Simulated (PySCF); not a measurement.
A species of formula C6H9FOSi has this rotational fingerprint, computed with PBE0/pcSseg-1 in PySCF (dipole) on a GFN2-xTB geometry, gas phase:

- Rotational constants: A = 1689, B = 671.8, C = 500.6 MHz
- Dipole components: |μa| = 0.26 D, |μb| = 0.95 D, |μc| = 0.45 D
- Inertial defect: -41.86 u·Å²
- κ: -0.71

**Question.** Which structure is it? (One computed conformer of each.)
A. `[CH2:1]=[CH:2][Si@@H:3]([C:4]#[C:5][CH2:6][F:7])[O:8][CH3:9]` with C1–C2–Si3–C4 64°, C2–Si3–O8–C9 -175°
B. `[CH3:1][C:2]#[C:3][Si@@H:4]1[O:5][CH2:6][CH2:7][C@@H:8]1[F:9]` with C3–Si4–O5–C6 -107°, Si4–O5–C6–C7 -29°, O5–C6–C7–C8 39°, C6–C7–C8–F9 87°
C. `[CH2:1]=[CH:2][C@@H:3]1[C:4](=[CH2:5])[C@@H:6]1[O:7][SiH2:8][F:9]` with C1–C2–C3–C4 -156°, C4–C6–O7–Si8 -36°, C6–O7–Si8–F9 163°
D. `[CH2:1]=[CH:2][C:3]1=[C:4]([F:5])[Si@H:6]([O:7][CH3:8])[CH2:9]1` with C1–C2–C3–C4 180°, C4–Si6–O7–C8 90°
E. `[CH3:1][CH2:2][C:3]1=[CH:4][Si@H:5]([F:6])[CH:7]=[CH:8][O:9]1` with C1–C2–C3–C4 106°
F. `[CH3:1][SiH:2]([CH3:3])[c:4]1[o:5][cH:6][cH:7][c:8]1[F:9]` with C1–Si2–C4–O5 60°

**Answer.** A. It is C=C[Si@@H](C#CCF)OC, an asymmetric top, point group C1. The candidates at the same level (rigid rotor, commonest isotopes):

| SMILES | A (MHz) | B (MHz) | C (MHz) | μa (D) | μb (D) | μc (D) | Δ (u·Å²) | point group | rotor |
| --- | --- | --- | --- | --- | --- | --- | --- | --- | --- |
| C[SiH](C)c1occc1F | 2088 | 1076 | 773.4 | 0.33 | 0.63 | 0.35 | -58.48 | C1 | asymmetric top |
| CC#C[Si@@H]1OCC[C@@H]1F | 2519 | 807.5 | 704.3 | 0.43 | 0.33 | 0.34 | -108.97 | C1 | asymmetric top |
| C=C[C@@H]1C(=C)[C@@H]1O[SiH2]F | 1907 | 916.4 | 718.9 | 2.74 | 0.02 | 0.71 | -113.54 | C1 | asymmetric top |
| C=CC1=C(F)[Si@H](OC)C1 | 2590 | 795.2 | 662.6 | 1.45 | 0.91 | 0.25 | -67.95 | C1 | asymmetric top |
| C=C[Si@@H](C#CCF)OC | 1689 | 671.8 | 500.6 | 0.26 | 0.95 | 0.45 | -41.86 | C1 | asymmetric top |
| CCC1=C[Si@H](F)C=CO1 | 2483 | 904.1 | 751.1 | 2.06 | 0.93 | 0.80 | -89.66 | C1 | asymmetric top |

`C=CC1=C(F)[Si@H](OC)C1` has A 53 % too high; `CCC1=C[Si@H](F)C=CO1` has C 50 % too high; `C=C[C@@H]1C(=C)[C@@H]1O[SiH2]F` has C 44 % too high; `CC#C[Si@@H]1OCC[C@@H]1F` has A 49 % too high; `C[SiH](C)c1occc1F` has B 60 % too high. No structure here is proved a minimum.

Run times: 6 timed runs behind this (PBE0/pcSseg-1 NMR shielding; inputs of 18 atoms) took 29 s to 2.1 min of wall time each (median 90 s), on one thread of various Arm Neoverse and Intel Xeon processors. The hosts were shared, so the times are rough.
